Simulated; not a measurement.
`C[SiH2][AlH][CH2]O` and `C[SiH2][AlH][CH2]Cl` differ in one atom or group.

PBE0-D4/def2-TZVP geometries, multiplicity 1. Each molecule was computed in one conformer, which needn't be the lowest.

```
                               property  `C[SiH2][AlH][CH2]O`
      HOMO energy (PBE/def2-TZVPP) / eV                 -5.87
    HOMO–LUMO gap (PBE/def2-TZVPP) / eV                  3.53
     HOMO energy (PBE0/def2-TZVPP) / eV                 -6.98
  LUMO energy (ωB97M-V/def2-TZVPP) / eV                  0.01
HOMO–LUMO gap (ωB97M-V/def2-TZVPP) / eV                  9.01
  HOMO energy (ωB97M-V/def2-TZVPP) / eV                 -9.00
```

Task: What does the change do to each property? (Estimate.)

Result: The calculation gave: 
| property | `C[SiH2][AlH][CH2]Cl` | shift |
| --- | --- | --- |
| HOMO energy (PBE/def2-TZVPP) / eV | -6.07 | -0.20 |
| HOMO–LUMO gap (PBE/def2-TZVPP) / eV | 4.29 | 0.76 |
| HOMO energy (PBE0/def2-TZVPP) / eV | -7.17 | -0.19 |
| LUMO energy (ωB97M-V/def2-TZVPP) / eV | 0.62 | 0.61 |
| HOMO–LUMO gap (ωB97M-V/def2-TZVPP) / eV | 9.80 | 0.79 |
| HOMO energy (ωB97M-V/def2-TZVPP) / eV | -9.17 | -0.17 |

With PBE0 the HOMO falls by 0.19 eV and the LUMO rises by 0.59 eV, so the gap widens by about 0.78 eV. PBE moves the HOMO by -0.20 eV and ωB97M-V by -0.17 eV.

Positive LUMOs are unbound, so they and the gaps depend on the basis.

Wall times of runs on species here (13 to 14 atoms): PBE0-D4/def2-TZVPP single point (2 runs), 4.6 to 5.5 s each; B97M-V/def2-TZVPP single point, 14 s; PBE0-D4/def2-TZVP relaxation (2 runs), 2.2 to 2.4 min each; PBE0-D4/def2-TZVP vibrational analysis, 3.6 min. They ran on 4 threads of Arm Neoverse V1 or Arm Neoverse V2. The hosts were shared, so the times are rough. The program was a development build.
